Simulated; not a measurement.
# Two structures, one formula

The two ends of one reaction step of CH8OSSi, closed shell (PBE0-D4/def2-TZVP).

A:

Si1  (-0.160, -0.267, -0.427)
S2  (0.192, -3.295, 1.171)
O3  (-0.369, 1.147, -1.247)
C4  (0.173, 2.361, -0.788)
H5  (1.292, -0.571, -0.301)
H6  (-0.865, -1.294, -1.224)
H7  (0.612, -2.713, 2.305)
H8  (-0.742, -0.147, 0.939)
H9  (-1.082, -3.319, 1.591)
H10  (1.267, 2.315, -0.721)
H11  (-0.094, 3.148, -1.496)
H12  (-0.223, 2.634, 0.197)
(Å)

B:

Si1  (0.253, -1.103, -1.228)
S2  (0.198, -1.992, 0.714)
O3  (-0.407, 0.391, -1.289)
C4  (0.065, 1.488, -0.535)
H5  (1.705, -1.069, -1.539)
H6  (-0.521, -1.902, -2.200)
H7  (-0.253, 0.204, 2.941)
H8  (-0.450, 0.741, 3.422)
H9  (-1.139, -2.126, 0.733)
H10  (1.121, 1.691, -0.744)
H11  (-0.520, 2.365, -0.813)
H12  (-0.052, 1.310, 0.538)
(Å)

Basis: def2-TZVPP; cores frozen in the correlated methods. B3LYP uses VWN-RPA correlation.

Which structure is lower at CCSD(T), and by how much? (An estimate is asked for; the value comes from the calculation.)

Computed: B, by 42.6 kJ/mol (electronic energy, against the other). By their contacts, A is a complex of CH₆OSi ([CH3][O][SiH3]) + H₂S and B is a complex of CH₆OSSi ([CH3][O][SiH2][SH]) + H₂.

All methods give the same order:

```tsv
method	E(B) − E(A) (kJ/mol)
SPW92	-44.4
PBE-D4	-51.1
BLYP-D4	-47.6
r2SCAN-D4	-51.2
B97M-V	-45.2
PBE0-D4	-48.2
B3LYP-D4	-44.8
r2SCAN0-D4	-48.5
BHLYP-D4	-41.0
CAM-B3LYP-D4	-40.1
wB97X-V	-43.6
wB97M-V	-44.5
B2PLYP	-43.8
PBE-QIDH	-47.5
RPA on PBE	-37.2
HF	-30.5
MP2	-51.1
CCSD	-38.5
CCSD(T)	-42.6
```

No T1 diagnostic of these runs exceeds 0.012.

Labels in which every atom is bracketed show which atoms are joined, not bond orders.

For scale, one of the runs: CCSD(T)/def2-TZVPP, 258 basis functions, launched by `dft run in.yaml --threads 4 --pin off --events-out ev --progress --plain --max-ram 9574MiB`. Hardware: 4 CPU threads of an Arm Neoverse V1, shared host. Wall time 2.8 min; peak host memory 5.7 GiB.
